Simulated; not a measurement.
Consider the isomerisation: `C[S][Al]([OH])[SiH3]` → `[AlH2][O]CS[SiH3]`.

Computed with an electronic-structure code on PBE0-D4/def2-TZVP structures; ΔE is electronic, products minus reactants. CCSD(T)/CBS adds triple-zeta CCSD(T) − MP2 to the extrapolated MP2 energy (def2 sets, frozen cores). Functionals use def2-TZVPP. B3LYP here is the variant with VWN-RPA as its local correlation; programs differ in this. Each species was taken in one conformer, which may not be the lowest. Close contacts that the SMILES don't draw, and that count in the energies: S···Al 2.50 Å in `[AlH2][O]CS[SiH3]`.

Problem. Is it downhill or uphill in electronic energy at CCSD(T)/CBS, and by how much? (Estimate.)

Solution. Computed: Uphill: ΔE = +133.5 kJ/mol.

Problem. What do these levels give: PBE-D4, r2SCAN-D4, PBE, r2SCAN, B3LYP, HF/def2-TZVPP? (Estimate.)

Solution. The calculation gave: PBE-D4 127.9, r2SCAN-D4 126.0, PBE 134.2, r2SCAN 127.1, B3LYP 138.0, HF/def2-TZVPP 135.3 kJ/mol.

Largest T1 diagnostic among the species: 0.013.

In def2-TZVPP, CCSD(T) changes the Hartree–Fock value by −3.0 kJ/mol (the triples alone add −3.7 kJ/mol) and MP2 changes it by −5.1 kJ/mol. The D4 term adds −10.4 kJ/mol with B3LYP and −5.0 kJ/mol with PBE0; it sums over pairs of atoms, weighted by their polarisabilities, and B3LYP, whose exchange is more repulsive, gets the larger term.

Wall-clock times of runs on species here (12 atoms): PBE-D4/def2-TZVPP single point (2 runs), 2.9 to 3.8 s each; PBE0-D4/def2-TZVPP single point (2 runs), 3.9 to 4.9 s each; PBE0-D4/def2-TZVP relaxation (2 runs), 25 to 57 s each; CCSD(T)/def2-TZVPP single point (2 runs), 3.1 to 4.1 min each. They ran on 4 threads of Arm Neoverse V1 or Arm Neoverse V2. The hosts were shared, so the times are rough. The program was a development build.
